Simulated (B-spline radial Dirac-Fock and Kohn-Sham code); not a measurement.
Photoelectron lines of Lr at 2000 eV

System: neutral lawrencium, [Rn] 5f14 7s2 7p1.

Input of the calculation (task.json; shells as n, l, electrons):

```json
{"items": [{
  "Z": 103,
  "q": 0,
  "cfg": [[1, 0, 2], [2, 0, 2], [2, 1, 6], [3, 0, 2], [3, 1, 6], [3, 2, 10], [4, 0, 2], [4, 1, 6], [4, 2, 10], [4, 3, 14], [5, 0, 2], [5, 1, 6], [5, 2, 10], [5, 3, 14], [6, 0, 2], [6, 1, 6], [7, 0, 2], [7, 1, 1]],
  "A": 266,
  "rrms": 5.9465,
  "do": ["binding", "quiet", "photo", "scan"],
  "hv": [21.22, 40.81, 60, 80, 100, 150, 200, 300, 400, 600, 800, 1000, 1253.6, 1486.9, 2000, 2984.4, 4000, 5414.7, 6000, 8047.8, 9251.7, 12000, 15000, 17479.3, 22162.9, 30000, 40000, 59318.2, 80000, 100000, 150000, 200000]
}]}
```

Run with: `python xray_run.py task.json out`

These are calculated numbers from a radial atomic solver; the model is Dirac-Hartree-Slater photoionisation with all multipoles and Dirac-Fock thresholds. The asymmetry parameter β is from the dipole term alone. Kinetic energies are from the vacuum level. Open shells are spread statistically over j, without multiplet splitting.

| subshell | electrons | binding (eV) | kinetic (eV) | σ (kb) | β |
| --- | --- | --- | --- | --- | --- |
| 4p1/2 | 2 | 1980.2 | 19.85 | 12.7 | -1.00 |
| 4p3/2 | 4 | 1533.5 | 466.5 | 88.9 | 0.50 |
| 4d3/2 | 4 | 1202.5 | 797.5 | 128 | 0.46 |
| 4d5/2 | 6 | 1124.6 | 875.4 | 196 | 0.89 |
| 4f5/2 | 6 | 687.6 | 1312.4 | 247 | 0.91 |
| 4f7/2 | 8 | 666.1 | 1333.9 | ? | ? |
| 5s | 2 | 527.3 | 1472.7 | 7.77 | 1.25 |
| 5p1/2 | 2 | 436.7 | 1563.3 | 6.47 | 1.17 |
| 5p3/2 | 4 | 320.4 | 1679.6 | 27.6 | 1.18 |
| 5d3/2 | 4 | 187.1 | 1812.9 | 30.6 | 1.01 |
| 5d5/2 | 6 | 169.8 | 1830.2 | 44.5 | 1.31 |
| 5f5/2 | 6 | 19.71 | 1980.3 | 26.7 | 1.10 |
| 5f7/2 | 8 | 17.15 | 1982.9 | 32.9 | 1.11 |
| 6s | 2 | 82.62 | 1917.4 | 1.77 | 1.33 |
| 6p1/2 | 2 | 52.44 | 1947.6 | 1.28 | 1.32 |
| 6p3/2 | 4 | 32.97 | 1967.0 | 4.21 | 1.25 |
| 7s | 2 | 7.99 | 1992.0 | 0.192 | 1.35 |
| 7p1/2 | 0.33 | 4.39 | 1995.6 | 0.0157 | 1.34 |
| 7p3/2 | 0.67 | 3.42 | 1996.6 | 0.0497 | 1.26 |

Q: What are σ and β for 4f7/2?

A: σ = 311 kb, the largest of all subshells and 27 % of the total, and β = 0.93.
